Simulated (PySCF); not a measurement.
## Computed vibrations of Sm(CO3)

Sm(CO3) (singlet in the valence; each metal's 4f electrons, 6 of them, lie in its core potential, out of spins and levels). PySCF 2.14.0, RKS PBE0, Sm lcecp-0-SVP with ECP52, O def2-SVP, C def2-SVP; non-relativistic Hamiltonian with scalar-relativistic core potentials where named; density fitting; no spin-orbit coupling. Central differences of gradients.

```xyz
5

Sm    0.0000    0.0000   -0.7322
O     1.1106    0.0000    1.1773
O    -1.1106    0.0000    1.1773
C     0.0000    0.0000    1.9402
O     0.0000    0.0000    3.1445
```

Run from Python with OMP_NUM_THREADS=2. Where DIIS fails, smearing, a level shift and second-order steps follow.
It took 83 s on 2 threads of Arm Neoverse V1, with other jobs on the host.

(1) What are the harmonic wavenumbers and infrared intensities?

(2) Is this a minimum?

An lcecp potential fixes the number of 4f electrons, so in runs with it no electron can move into or out of that shell.

Results:

(1) Modes are labelled in C2v; negative numbers are unstable modes, those under 60 cm⁻¹ near the noise; a finer grid moves soft modes by up to 10 cm⁻¹.
| cm⁻¹ | km/mol | symmetry |
| --- | --- | --- |
| 103 | 6.4 | b1 |
| 322 | 7.7 | b2 |
| 348 | 66.3 | a1 |
| 681 | 0.1 | b2 |
| 750 | 75.5 | a1 |
| 842 | 26.1 | b1 |
| 1010 | 79.2 | a1 |
| 1166 | 308.9 | b2 |
| 1869 | 747.9 | a1 |

(2) Yes. Ideal gas at 298.15 K and 1 bar: S = 326.9 J/(mol K), Cp = 66.6 J/(mol K), H − H(0 K) = 14.7 kJ/mol (rigid rotor, harmonic modes, spin degeneracy alone, that of the 4f electrons in the core included).
